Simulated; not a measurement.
Q: These are the eigenvalues of the occupied orbitals of an atom or ion with whole-number occupations (Ry). Method: non-relativistic Kohn-Sham, TPSS, spin-polarised, spherical densities, point nucleus; meta-GGA in the generalised Kohn-Sham scheme; computed with a radial shooting solver on a logarithmic mesh with Libxc functionals.

1s up: -8925.638
1s down: -8925.635
2s up: -1966.009
2s down: -1965.319
2p up: -1925.690
2p down: -1925.183
3s up: -804.0817
3s down: -803.5042
3p up: -787.5630
3p down: -786.8788
3d up: -761.4185

Which element is it, and in what charge state? The configuration may be excited. Open shells, if any, are filled with parallel spins first.

A: Z = 98, californium, charge +79: Cf79+ in [Ar] 3d1. The list shows which subshells hold electrons but not how many an open one holds; the 1s level, -4462.8 hartree, gives Z - s = 94.5 by -(Z - s)^2/2, which with screening narrows Z to a few neighbours, and the depths of the outer levels then fix element, charge and occupations together.

The run behind this took 0.08 s of wall time on one thread (processor not recorded).
